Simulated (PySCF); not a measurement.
Compound: InEt2(CCH), C6H11In.
Structure used (PBE0-D3(BJ)/def2-SVP), in Å, numbered top down from 1:
```
atom  x, y, z in Å
In1    0.168    0.199   -0.061
C2     2.200   -0.129    0.631
C3     2.368   -1.411    1.437
H4     2.538    0.755    1.194
H5     2.819   -0.160   -0.284
H6     3.424   -1.595    1.700
H7     1.804   -1.381    2.383
H8     2.010   -2.293    0.882
C9    -0.982    1.994   -0.470
C10   -2.342    1.728   -1.102
H11   -0.361    2.649   -1.105
H12   -1.084    2.524    0.493
H13   -2.908    2.661   -1.266
H14   -2.251    1.228   -2.079
H15   -2.966    1.073   -0.474
C16   -0.903   -1.615   -0.407
C17   -1.524   -2.649   -0.609
H18   -2.067   -3.561   -0.786
```

The closed-shell ground state was solved at several levels (PySCF, density fitting, gas phase). Atoms past krypton carry effective core potentials; spin–orbit coupling is left out.

```csv
level,basis functions,total energy (Eh),HOMO (eV),LUMO (eV),gap (eV),dipole (D)
CAM-B3LYP/def2-SVPD,240,-424.9683,-8.09,-0.51,7.58,1.35
PBE0/pcSseg-1 (def2-TZVP on In),207,-424.9846,-6.80,-1.33,5.47,1.36
```

(1) What might KT2/pcSseg-1 (def2-TZVP on In) (207 basis functions) give for the same quantities?

(2) Over all these levels, which gives the widest orbital gap and which the narrowest?

(3) How far do the dipole and the HOMO energy spread over the levels?

## Answers

(1) Total energy -430.6025 Eh, HOMO -5.76 eV, LUMO -2.19 eV, gap 3.57 eV, dipole 1.33 D.

(2) CAM-B3LYP/def2-SVPD (range-separated hybrid) has the widest, 7.58 eV, and KT2/pcSseg-1 (def2-TZVP on In) (GGA) the narrowest, 3.57 eV. Functional and basis both differ between the two, so the spread mixes both effects.

(3) The dipole runs from 1.33 to 1.36 D (mean 1.34 D) and the HOMO from -8.09 to -5.76 eV.

One conformer stands for the species.

Wall time of the runs with 18 atoms in the input: PBE0/pcSseg-1 In:def2-TZVP NMR shielding, 2.5 min; KT2/pcSseg-1 In:def2-TZVP NMR shielding, 2.6 min; TDDFT CAM-B3LYP/def2-SVPD, 3.5 min. They ran on one thread of AMD EPYC. This isn't a like-for-like benchmark. The hosts were shared, so the times are rough.
